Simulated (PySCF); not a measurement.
Molfile (atoms numbered from 1):
```
C9H12N2
     RDKit          3D

 23 23  0  0  0  0  0  0  0  0999 V2000
    3.9079    0.8073   -1.7323 C   0  0  0  0  0  0  0  0  0  0  0  0
    2.8824    0.6488   -1.1025 C   0  0  0  0  0  0  0  0  0  0  0  0
    1.6923    0.4472   -0.3636 C   0  0  0  0  0  0  0  0  0  0  0  0
    0.5761    1.2552   -0.1722 C   0  0  0  0  0  0  0  0  0  0  0  0
   -0.2707    0.5067    0.6718 C   0  0  0  0  0  0  0  0  0  0  0  0
   -1.6312    0.8665    1.1744 C   0  0  0  0  0  0  0  0  0  0  0  0
   -2.7200    0.7809    0.1008 C   0  0  0  0  0  0  0  0  0  0  0  0
   -2.9340   -0.6261   -0.4323 C   0  0  0  0  0  0  0  0  0  0  0  0
    0.2852   -0.6681    0.9666 N   0  0  0  0  0  0  0  0  0  0  0  0
    1.4562   -0.6962    0.3447 N   0  0  0  0  0  0  0  0  0  0  0  0
    2.3305   -1.8327    0.4721 C   0  0  0  0  0  0  0  0  0  0  0  0
    4.8131    0.9552   -2.2918 H   0  0  0  0  0  0  0  0  0  0  0  0
    0.4150    2.2458   -0.5895 H   0  0  0  0  0  0  0  0  0  0  0  0
   -1.8731    0.1869    2.0068 H   0  0  0  0  0  0  0  0  0  0  0  0
   -1.6061    1.8875    1.5889 H   0  0  0  0  0  0  0  0  0  0  0  0
   -3.6623    1.1687    0.5237 H   0  0  0  0  0  0  0  0  0  0  0  0
   -2.4593    1.4590   -0.7306 H   0  0  0  0  0  0  0  0  0  0  0  0
   -2.0036   -1.0401   -0.8510 H   0  0  0  0  0  0  0  0  0  0  0  0
   -3.6990   -0.6446   -1.2233 H   0  0  0  0  0  0  0  0  0  0  0  0
   -3.2610   -1.3084    0.3686 H   0  0  0  0  0  0  0  0  0  0  0  0
    2.5859   -2.2394   -0.5171 H   0  0  0  0  0  0  0  0  0  0  0  0
    1.7931   -2.5884    1.0553 H   0  0  0  0  0  0  0  0  0  0  0  0
    3.2607   -1.5585    0.9919 H   0  0  0  0  0  0  0  0  0  0  0  0
  1  2  3  0
  2  3  1  0
  3  4  2  0
  4  5  1  0
  5  6  1  0
  6  7  1  0
  7  8  1  0
  5  9  2  0
  9 10  1  0
 10 11  1  0
 10  3  1  0
  1 12  1  0
  4 13  1  0
  6 14  1  0
  6 15  1  0
  7 16  1  0
  7 17  1  0
  8 18  1  0
  8 19  1  0
  8 20  1  0
 11 21  1  0
 11 22  1  0
 11 23  1  0
M  END
```

Geometry: PBE0-D3(BJ)/def2-SVP; GIAO shifts from PySCF, gas phase, non-relativistic, averaged over equivalent atoms.

At mPW1PW91/pcSseg-1 (247 basis functions):
| atoms | δ (ppm) |
| --- | --- |
| C5 | 154.2 |
| C3 | 128.6 |
| C4 | 117.8 |
| C1 | 94.9 |
| C2 | 76.0 |
| C11 | 38.6 |
| C6 | 31.7 |
| C7 | 27.1 |
| C8 | 14.0 |
| N9 | 357.8 |
| N10 | 230.3 |
| H13 | 6.46 |
| H21/H22/H23 | 3.78 |
| H12 | 3.69 |
| H14/H15 | 2.52 |
| H16/H17 | 1.43 |
| H18/H19/H20 | 0.75 |

References, each an isolated molecule treated in the same way: 13C (σref 183.54) and 1H (σref 31.32) vs TMS; NH3 for 15N (σref 264.17).

Problem. Predict the values at PBE0/pcSseg-1 on the same geometry.

Solution. 
```json
{"atoms": "C5", "δ at PBE0/pcSseg-1": "154.0", "change": "-0.2"}
{"atoms": "C3", "δ at PBE0/pcSseg-1": "128.4", "change": "-0.2"}
{"atoms": "C4", "δ at PBE0/pcSseg-1": "117.6", "change": "-0.2"}
{"atoms": "C1", "δ at PBE0/pcSseg-1": "95.2", "change": "+0.3"}
{"atoms": "C2", "δ at PBE0/pcSseg-1": "76.5", "change": "+0.5"}
{"atoms": "C11", "δ at PBE0/pcSseg-1": "38.4", "change": "-0.2"}
{"atoms": "C6", "δ at PBE0/pcSseg-1": "31.8", "change": "+0.1"}
{"atoms": "C7", "δ at PBE0/pcSseg-1": "27.1", "change": "+0.0"}
{"atoms": "C8", "δ at PBE0/pcSseg-1": "13.8", "change": "-0.2"}
{"atoms": "N9", "δ at PBE0/pcSseg-1": "357.5", "change": "-0.3"}
{"atoms": "N10", "δ at PBE0/pcSseg-1": "230.3", "change": "+0.0"}
{"atoms": "H13", "δ at PBE0/pcSseg-1": "6.47", "change": "+0.01"}
{"atoms": "H21/H22/H23", "δ at PBE0/pcSseg-1": "3.79", "change": "+0.01"}
{"atoms": "H12", "δ at PBE0/pcSseg-1": "3.68", "change": "-0.01"}
{"atoms": "H14/H15", "δ at PBE0/pcSseg-1": "2.53", "change": "+0.01"}
{"atoms": "H16/H17", "δ at PBE0/pcSseg-1": "1.44", "change": "+0.01"}
{"atoms": "H18/H19/H20", "δ at PBE0/pcSseg-1": "0.75", "change": "+0.00"}
```

References, each an isolated molecule treated in the same way: 13C (σref 184.41), 1H (σref 31.27) vs TMS; 15N (σref 265.67) vs NH3.

The largest change is at C2 (alkyne carbon). Cost: 247 basis functions. The order of the carbon signals is the same at both levels.

Experimental scales use liquid or dissolved standards, which lie at an offset from isolated NH3 (liquid NH3: subtract about 20 ppm). Unscaled 15N shifts of sp2 nitrogen often come out too high even then, by a few to some tens of ppm.

Wall time of the runs with 23 atoms in the input: mPW1PW91/pcSseg-1 NMR shielding, 50 s; PBE0/pcSseg-1 NMR shielding, 62 s. They ran on 2 threads of Intel Xeon Platinum 8259CL. The times give a sense of scale, and aren't a controlled comparison. The hosts were shared, so the times are rough.
